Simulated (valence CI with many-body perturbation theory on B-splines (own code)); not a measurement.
# E1 transitions of Lr⁹⁸⁺

Level of theory: relativistic CI+MBPT: three valence electrons over a frozen Dirac-Fock core [He], a basis of 11 s, 11 p, 10 d, 8 f, 5 g, 2 h functions for each j, with the one-electron correlation potential Σ1, the two-electron term Σ2, the three-electron term Σ3, Breit, model QED; selected CI, second order for the rest, scaled by the run's own slope (own B-spline code, finite nucleus).

The last digits are not significant, and no measured levels were compared; by estimate large intervals hold to a few tenths of a per cent, small ones and those within an open d or f shell to about a per cent.

Lines 1 to 50 of 571 in falling wavelength, among levels below 307090 × 10³ cm⁻¹, chosen from the strongest by gf and those to the six lowest levels. Wavelengths and rates use the calculated energies. Electric multipoles are in the length gauge with retardation, E1 and E2 with the static RPA response of the core. Weak lines are less certain than strong ones. Lines between different terms over intervals too small for the method are left out, as are lines whose strength nearly cancels. The highest levels of a list are the least certain.

Levels are named by their leading jj configuration (3d3/2^4 stands for four electrons in 3d with j = 3/2), which in mixed levels can hold well under half, so a name can repeat and another be missing. Letters in brackets count levels of one name in rising energy.

```tsv
λ vac (Å)	Upper	Lower	A (s⁻¹)	S (a.u.)
428.5	(2p1/2^2 5g9/2) J=9/2	(2p1/2^2 5f7/2) J=7/2	5.83e+08	2.26e-01
425.9	(2s 2p1/2 5g9/2) J=9/2 [a]	(2s 2p1/2 5f7/2) J=7/2 [a]	5.92e+08	2.26e-01
423.1	(2s^2 5g9/2) J=9/2	(2s^2 5f7/2) J=7/2	6.05e+08	2.26e-01
417.1	(2s 2p1/2 5g9/2) J=11/2	(2s 2p1/2 5f7/2) J=9/2	6.32e+08	2.72e-01
251.5	(2s 2p1/2 5g7/2) J=7/2 [b]	(2s 2p1/2 5f5/2) J=5/2 [b]	2.54e+09	1.60e-01
250.7	(2p1/2^2 5g7/2) J=7/2	(2p1/2^2 5f5/2) J=5/2	2.80e+09	1.74e-01
250.3	(2s 2p1/2 5g7/2) J=7/2 [a]	(2s 2p1/2 5f5/2) J=5/2 [a]	2.81e+09	1.74e-01
249.8	(2s^2 5g7/2) J=7/2	(2s^2 5f5/2) J=5/2	2.83e+09	1.74e-01
247.3	(2s 2p1/2 5g7/2) J=9/2	(2s 2p1/2 5f5/2) J=7/2	2.91e+09	2.17e-01
234.0	(2p1/2^2 5f7/2) J=7/2	(2p1/2^2 5d5/2) J=5/2	6.08e+09	3.08e-01
228.1	(2s 2p1/2 5f7/2) J=5/2	(2s 2p1/2 5d5/2) J=3/2	5.84e+09	2.05e-01
227.6	(2s 2p1/2 5f7/2) J=7/2 [b]	(2s 2p1/2 5d5/2) J=5/2 [b]	6.06e+09	2.82e-01
226.2	(2s 2p1/2 5f7/2) J=7/2 [a]	(2s 2p1/2 5d5/2) J=5/2 [a]	6.72e+09	3.07e-01
225.2	(2s 2p1/2 5f7/2) J=9/2	(2s 2p1/2 5d5/2) J=7/2	6.82e+09	3.84e-01
218.9	(2s^2 5f7/2) J=7/2	(2s^2 5d5/2) J=5/2	7.43e+09	3.08e-01
118.4	(2p1/2^2 4f7/2) J=7/2	(2p1/2^2 4d5/2) J=5/2	1.22e+10	8.00e-02
116.9	(2s 2p1/2 4f7/2) J=7/2 [a]	(2s 2p1/2 4d5/2) J=5/2 [a]	1.35e+10	8.49e-02
114.2	(2s 2p1/2 4f7/2) J=9/2	(2s 2p1/2 4d5/2) J=7/2	1.46e+10	1.07e-01
113.7	(2s^2 4f7/2) J=7/2	(2s^2 4d5/2) J=5/2	1.48e+10	8.56e-02
110.5	(2s 2p1/2 5f5/2) J=5/2 [b]	(2s 2p1/2 5d3/2) J=3/2 [b]	4.44e+10	1.78e-01
110.0	(2p1/2^2 5f5/2) J=5/2	(2p1/2^2 5d3/2) J=3/2	5.43e+10	2.14e-01
109.8	(2s 2p1/2 5f5/2) J=3/2	(2s 2p1/2 5d3/2) J=1/2	3.93e+10	1.03e-01
109.1	(2s 2p1/2 5f5/2) J=5/2 [a]	(2s 2p1/2 5d3/2) J=3/2 [a]	5.52e+10	2.12e-01
109.0	(2s^2 5f5/2) J=5/2	(2s^2 5d3/2) J=3/2	5.57e+10	2.13e-01
108.5	(2s 2p1/2 5f5/2) J=7/2	(2s 2p1/2 5d3/2) J=5/2	5.64e+10	2.84e-01
103.7	(2p1/2^2 5d5/2) J=5/2	(2p1/2^2 5p3/2) J=3/2	8.39e+10	2.77e-01
103.4	(2s 2p1/2 5d5/2) J=7/2	(2s 2p1/2 5p3/2) J=5/2	8.43e+10	3.68e-01
102.8	(2s 2p1/2 5d5/2) J=5/2 [a]	(2s 2p1/2 5p3/2) J=3/2 [a]	8.55e+10	2.75e-01
102.6	(2s 2p1/2 5d5/2) J=5/2 [b]	(2s 2p1/2 5p3/2) J=3/2 [b]	7.28e+10	2.33e-01
102.3	(2s^2 5d5/2) J=5/2	(2s^2 5p3/2) J=3/2	8.63e+10	2.74e-01
99.48	(2s 2p1/2 5d5/2) J=3/2	(2s 2p1/2 5p3/2) J=1/2	6.45e+10	1.25e-01
57.99	(2s 2p1/2 4f5/2) J=3/2	(2s 2p1/2 4d3/2) J=1/2	7.70e+10	2.96e-02
57.50	(2s 2p1/2 4f5/2) J=5/2 [b]	(2s 2p1/2 4d3/2) J=3/2 [b]	8.66e+10	4.88e-02
57.11	(2p1/2^2 4f5/2) J=5/2	(2p1/2^2 4d3/2) J=3/2	1.03e+11	5.71e-02
56.56	(2s 2p1/2 4f5/2) J=5/2 [a]	(2s 2p1/2 4d3/2) J=3/2 [a]	1.09e+11	5.83e-02
56.46	(2s^2 4f5/2) J=5/2	(2s^2 4d3/2) J=3/2	1.11e+11	5.91e-02
56.22	(2s 2p1/2 4f5/2) J=7/2	(2s 2p1/2 4d3/2) J=5/2	1.13e+11	7.96e-02
53.32	(2s 2p1/2 4d5/2) J=7/2	(2s 2p1/2 4p3/2) J=5/2	2.23e+11	1.34e-01
53.31	(2p1/2^2 4d5/2) J=5/2	(2p1/2^2 4p3/2) J=3/2	2.25e+11	1.01e-01
52.61	(2s 2p1/2 4d5/2) J=5/2 [a]	(2s 2p1/2 4p3/2) J=3/2 [a]	2.31e+11	9.97e-02
52.30	(2s 2p1/2 4d5/2) J=5/2 [b]	(2s 2p1/2 4p3/2) J=3/2 [b]	2.00e+11	8.46e-02
52.11	(2s^2 4d5/2) J=5/2	(2s^2 4p3/2) J=3/2	2.34e+11	9.81e-02
51.99	(2s 2p1/2 4d5/2) J=3/2	(2s 2p1/2 4p3/2) J=1/2	1.79e+11	4.98e-02
32.56	(2s 2p1/2 2p3/2) J=5/2	(2s^2 2p3/2) J=3/2	1.48e+10	1.52e-03
27.24	(2s 2p1/2 5d3/2) J=1/2	(2s 2p1/2 5p1/2) J=1/2 [b]	2.86e+12	5.71e-02
27.23	(2s 2p1/2 5d3/2) J=3/2 [b]	(2s 2p1/2 5p1/2) J=1/2 [b]	1.98e+12	7.89e-02
27.00	(2p1/2^2 5d3/2) J=3/2	(2p1/2^2 5p1/2) J=1/2	3.62e+12	1.41e-01
26.88	(2s 2p1/2 5d3/2) J=3/2 [a]	(2s 2p1/2 5p1/2) J=1/2 [a]	3.66e+12	1.40e-01
26.88	(2s^2 5d3/2) J=3/2	(2s^2 5p1/2) J=1/2	3.70e+12	1.42e-01
26.82	(2s 2p1/2 5d3/2) J=5/2	(2s 2p1/2 5p1/2) J=3/2	3.68e+12	2.10e-01
```

The calculation behind this took 91 s (wall time) on one thread of Arm Neoverse V1. The host was shared with other jobs, which can slow a run.
